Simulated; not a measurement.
Species: Og. Configuration: [Rn] 5f14 6d10 7s1.5 7p6 7d0.5 (fractional occupations, a model configuration).

Calculated with a radial shooting solver on a logarithmic mesh with Libxc functionals: scalar-relativistic Kohn-Sham, PBEsol, spin-unpolarised, spherical densities, finite nucleus; Fermi nuclear charge, rms radius 6.14 fm (estimated from 0.836 A^(1/3) + 0.57 fm).

Energy parts (eV):
part                       energy
total                 -1473350.63
kinetic                2055568.17
electron-nucleus      -4020544.18
Hartree                 511879.39
exchange-correlation    -20254.00

Orbitals (lengths in bohr, moments of r in powers of bohr; r(max) is where P^2 peaks):
1s: occ. 2; eigenvalue (eV) -222625.9; r(max) 0.004490; <1/r> 217.2
2s: occ. 2; eigenvalue (eV) -46615.63; r(max) 0.03069; <1/r> 51.18
2p: occ. 6; eigenvalue (eV) -33538.18; r(max) 0.02961; <1/r> 33.78
3s: occ. 2; eigenvalue (eV) -12672.83; r(max) 0.09000; <1/r> 17.89
3p: occ. 6; eigenvalue (eV) -9211.075; r(max) 0.1006; <1/r> 13.26
3d: occ. 10; eigenvalue (eV) -7344.466; r(max) 0.08394; <1/r> 11.78
4s: occ. 2; eigenvalue (eV) -3735.608; r(max) 0.2001; <1/r> 7.768
4p: occ. 6; eigenvalue (eV) -2618.465; r(max) 0.2291; <1/r> 6.066
4d: occ. 10; eigenvalue (eV) -1910.507; r(max) 0.2325; <1/r> 5.388
4f: occ. 14; eigenvalue (eV) -1283.502; r(max) 0.1949; <1/r> 5.007
5s: occ. 2; eigenvalue (eV) -1036.838; r(max) 0.3962; <1/r> 3.702
5p: occ. 6; eigenvalue (eV) -659.2288; r(max) 0.4618; <1/r> 2.939
5d: occ. 10; eigenvalue (eV) -395.6198; r(max) 0.5063; <1/r> 2.520
5f: occ. 14; eigenvalue (eV) -158.8721; r(max) 0.5455; <1/r> 2.114
6s: occ. 2; eigenvalue (eV) -225.8540; r(max) 0.7668; <1/r> 1.742
6p: occ. 6; eigenvalue (eV) -115.9760; r(max) 0.9346; <1/r> 1.333
6d: occ. 10; eigenvalue (eV) -39.9050; r(max) 1.146; <1/r> 1.003
7s: occ. 1.5; eigenvalue (eV) -31.2496; r(max) 1.610; <1/r> 0.7327
7p: occ. 6; eigenvalue (eV) -9.8813; r(max) 2.226; <1/r> 0.4866
7d: occ. 0.5; eigenvalue (eV) -0.4130; r(max) 11.86; <1/r> 0.1094

The highest occupied level is 7d at -0.413 eV. Summed over all electrons, <r^2> = 179.2 bohr^2, which gives a Langevin (diamagnetic) susceptibility term of -142 x 10^-6 cm^3/mol.

The run behind this took 0.23 s on one thread (processor not recorded).
